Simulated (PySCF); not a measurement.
## Frontier orbitals and the lowest excitations

(Me)3Hf-NH-SiH3, C3H13HfNSi (singlet state).
Cartesian coordinates in Å at the PBE0-D3(BJ)/def2-SVP level; atoms count from 1:
```xyz
19
C3H13HfNSi angstrom
Hf     0.2156    0.3142    0.3100
C     -1.8790    0.9848    0.6081
C      1.4523    1.0924    1.9813
C      0.9281    1.2375   -1.5804
N      0.3027   -1.7269    0.1727
Si    -0.6227   -2.5830   -1.0285
H     -2.5468    0.2245    1.0493
H     -2.3298    1.2925   -0.3544
H     -1.9028    1.8701    1.2727
H      2.4770    0.6764    1.9841
H      1.5517    2.1924    1.9198
H      1.0026    0.8634    2.9656
H      1.7254    0.6597   -2.0804
H      1.3352    2.2470   -1.3791
H      0.1089    1.3587   -2.3132
H      0.8795   -2.3058    0.7837
H     -1.3478   -1.5175   -1.7950
H     -1.6356   -3.5205   -0.4475
H      0.2228   -3.3664   -1.9842
```

Computed, not measured: PySCF 2.14.0, density-fitted response routines, TDDFT CAM-B3LYP/def2-SVPD, vertical, gas phase, core orbitals frozen in the response, def2 core potentials past Kr. Spin–orbit coupling is left out.

Kohn–Sham orbitals with the atoms that hold most of them (Löwdin shares over 4%, at most four atoms; ? is withheld):

| orbital | ε (eV) | atoms |
| --- | --- | --- |
| LUMO+2 | 0.75 | Hf1 64%, C3 9%, C2 5%, C4 5% |
| LUMO+1 | 0.56 | Hf1 44%, Si6 9%, H16 6%, C3 5% |
| LUMO | 0.54 | Hf1 56%, N5 7%, Si6 6%, C4 5% |
| HOMO | ? | ? |
| HOMO-1 | -8.80 | C3 31%, Hf1 26%, C2 13%, C4 10% |
| HOMO-2 | -9.18 | N5 43%, Hf1 15%, Si6 11%, C4 6% |
| HOMO-3 | -9.53 | C3 23%, Hf1 19%, C2 15%, C4 15% |

Task: Give the leading atoms of the HOMO.

Result: C4 (bonded to Hf and 3 H) 23%; C2 (bonded to Hf and 3 H) 21%; Hf1 (bonded to 3 C and N) 20%; N5 (bonded to Hf, Si and H) 12%. By element: carbon 44% or more, hafnium 20%, nitrogen 12%.

Task: What is the HOMO energy, and the HOMO–LUMO gap?

Result: ε(HOMO) = -8.61 eV; the gap is 9.15 eV (0.3363 hartree).

Task: How does S1 compare with the orbital gap of 9.15 eV?

Result: S1 is at 5.12 eV (f = 0.0005), 4.03 eV below the gap, made of HOMO→LUMO (66%), HOMO→LUMO+1 (13%). Without the coupling terms of the response equations the lowest excitation would equal the gap.

For S1 the Löwdin share of hafnium is 20% in HOMO and 56% in LUMO.

Next come S2 at 5.32 eV (f 0.0011), HOMO-1→LUMO (64%), HOMO-1→LUMO+1 (13%), HOMO→LUMO+2 (11%); S3 at 5.41 eV (f 0.0003), HOMO-1→LUMO+2 (86%); S4 at 5.56 eV (f 0.0035), HOMO→LUMO+2 (69%), HOMO-1→LUMO (10%); S5 at 5.97 eV (f 0.0008), HOMO-2→LUMO (60%), HOMO-2→LUMO+1 (12%).

Time and hardware: the TDDFT CAM-B3LYP/def2-SVPD run behind this (19 atoms in its input) took 81 s (wall time) on one thread of Arm Neoverse V1, with a peak memory of 1.4 GiB. The host was shared, so the time is rough.
